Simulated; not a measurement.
The gradient vanishes at this geometry of [C3H9Ge]+ (point group C1).

```xyz
13

C      2.0382     0.6886    -0.1105
C      0.6668     0.1426    -0.4455
C     -0.2749     0.1104     0.6454
Ge    -2.1666    -0.7917    -0.1965
H      2.6961    -0.1219     0.2255
H      2.0007     1.4467     0.6725
H      2.4588     1.1295    -1.0180
H      0.5443    -0.3957    -1.3807
H     -0.1352    -0.6066     1.4664
H     -0.7555     1.0447     0.9635
H     -1.6313    -2.1540    -0.6069
H     -2.4531     0.2161    -1.2972
H     -2.9884    -0.7090     1.0819
```
Charge +1, spin multiplicity 3.

**Question.** Is this stationary point a minimum or a saddle point for r2SCAN/def2-TZVP, unrestricted? Give the evidence from the Hessian.

**Answer.** Minimum. Vibrational wavenumbers (cm⁻¹): 77, 96, 114, 125, 188, 330, 402, 418, 424, 634, 758, 843, 851, 891, 919, 943, 997, 1100, 1130, 1250, 1360, 1427, 1440, 1460, 2188, 2236, 2245, 2986, 3006, 3058, 3085, 3129, 3157. At this level the state lies 69.7 kcal/mol above the end found at multiplicity 1. At this point <S²> = 2.01.
